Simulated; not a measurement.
Values are calculated unless marked as measured or tabulated.
The nuclear charge of the seaborgium ion Sg2+ is varied continuously with 104 electrons held in [Rn] 5f14 6d3 7s1. Code: a radial shooting solver on a logarithmic mesh with Libxc functionals. Model: Dirac Kohn-Sham, PBE, spin-unpolarised, spherical densities, finite nucleus; open shells fill j = l - 1/2 first; Fermi nuclear charge, rms radius 5.97 fm (estimated from 0.836 A^(1/3) + 0.57 fm). By the Hellmann-Feynman theorem dE/dZ = E(electron-nucleus)/Z, the electronic potential at the nucleus (averaged over a nucleus of fixed radius).

| Z | E (hartree) | E(electron-nucleus)/Z (hartree) | HOMO | e(HOMO) (eV) | <r> HOMO (bohr) |
|---|---|---|---|---|---|
| 105 | -39718.8162 | -1015.96 | 6d3/2 | -10.136 | 2.281 |
| 105.1 | -39820.5110 | -1017.94 | 6d3/2 | -11.103 | 2.246 |
| 105.2 | -39922.4044 | -1019.93 | 6d3/2 | -12.094 | 2.214 |
| 105.3 | -40024.4969 | -1021.92 | 6d3/2 | -13.106 | 2.183 |
| 105.4 | -40126.7888 | -1023.92 | 6d3/2 | -14.139 | 2.154 |
| 105.5 | -40229.2805 | -1025.92 | 6d3/2 | -15.193 | 2.127 |
| 105.6 | -40331.9726 | -1027.92 | 6d3/2 | -16.267 | 2.100 |
| 105.7 | -40434.8653 | -1029.93 | 6d3/2 | -17.360 | 2.076 |
| 105.8 | -40537.9591 | -1031.95 | 6d3/2 | -18.471 | 2.052 |
| 105.9 | -40641.2545 | -1033.96 | 6d3/2 | -19.601 | 2.029 |
| 106 | -40744.7519 | -1035.99 | 6d3/2 | -20.749 | 2.007 |
| 106.1 | -40848.4517 | -1038.01 | 6d3/2 | -21.914 | 1.987 |
| 106.2 | -40952.3544 | -1040.04 | 6d3/2 | -23.096 | 1.967 |
| 106.3 | -41056.4604 | -1042.08 | 6d3/2 | -24.294 | 1.947 |
| 106.4 | -41160.7702 | -1044.12 | 7s1/2 | -25.440 | 2.590 |
| 106.5 | -41265.2843 | -1046.16 | 7s1/2 | -26.467 | 2.568 |
| 106.6 | -41370.0031 | -1048.21 | 7s1/2 | -27.507 | 2.547 |
| 106.7 | -41474.9271 | -1050.27 | 7s1/2 | -28.559 | 2.526 |
| 106.8 | -41580.0567 | -1052.33 | 7s1/2 | -29.624 | 2.505 |
| 106.9 | -41685.3925 | -1054.39 | 7s1/2 | -30.700 | 2.485 |
| 107 | -41790.9349 | -1056.46 | 7s1/2 | -31.788 | 2.466 |

The central difference of E at Z = 106 is -1035.986 hartree, to compare with the third column; the second derivative is -20.2 hartree.

Time and hardware: 21 timed runs behind this needed 0.27 to 0.29 s of wall time each (median 0.28 s), on one thread (processor not recorded).
